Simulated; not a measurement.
Input file for the program: U-wB97X-V/cc-pVTZ on CH7BO (SMILES B.CO), a point of a bond scan (R = 1.199 Å).

Input:
```yaml
crystal:
  periodic: [false, false, false]
  atoms:
    - {symbol: B, position_ang: [-1.28611988, -0.28226330, -0.59952061]}
    - {symbol: H, position_ang: [-1.70875670, -0.75201130, 0.43019519]}
    - {symbol: H, position_ang: [-1.57222308, 0.87008854, -0.78464485]}
    - {symbol: H, position_ang: [-1.36847053, -1.00157758, -1.55995354]}
    - {symbol: C, position_ang: [0.79499323, 0.50931262, 0.81305449]}
    - {symbol: O, position_ang: [0.36802072, -0.21634537, -0.36034185]}
    - {symbol: H, position_ang: [0.30108008, 0.03211151, 1.79552752]}
    - {symbol: H, position_ang: [0.43840375, 1.52556409, 0.67830031]}
    - {symbol: H, position_ang: [1.88229508, 0.49119923, 0.86493252]}
    - {symbol: H, position_ang: [0.69924440, -1.12255278, -0.33303041]}
basis:
  gaussian:
    orbitals: cc-pVTZ
hamiltonian:
  xc: {name: wB97X-V}
magnetization: {spin_polarized: true, initial_magnetization: 0}
```

The log:

```
WARN dft: RAYON_NUM_THREADS=1 ignored (pool sized by the plan → 1); use --threads N
Functional definition: wB97X-V
integrals: 0.10 GiB planned
963 factors; their error is unknown
integrals: 0.13 GiB planned
252 factors; integrals over basis functions are off by at most 1.9e-5 eV
mean field: 1.23 GiB planned
mean field evaluation 1: about -3871.9109 eV, gradient 2.1e1 eV
mean field evaluation 2: about -3872.9177 eV, gradient 1.7e1 eV
mean field evaluation 4: about -3873.8093 eV, gradient 8.4e-1 eV
mean field evaluation 8: about -3873.8023 eV, gradient 2.8e-1 eV
mean field -3873.80248909 eV, -142.3596157164 hartree, gradient 7.0e-5 eV, S^2 0.000000; 0 other end points of the search recorded, 0 dependent functions left out
reference -3873.80248716 eV, -142.3596156456 hartree; 13, 13 occupied and 175, 175 virtual orbitals, 963 factors
Total energy: -3873.80248716 eV, -142.3596156456 hartree
```

Self-consistency was reached.

Cost: roughly 12 core-seconds.
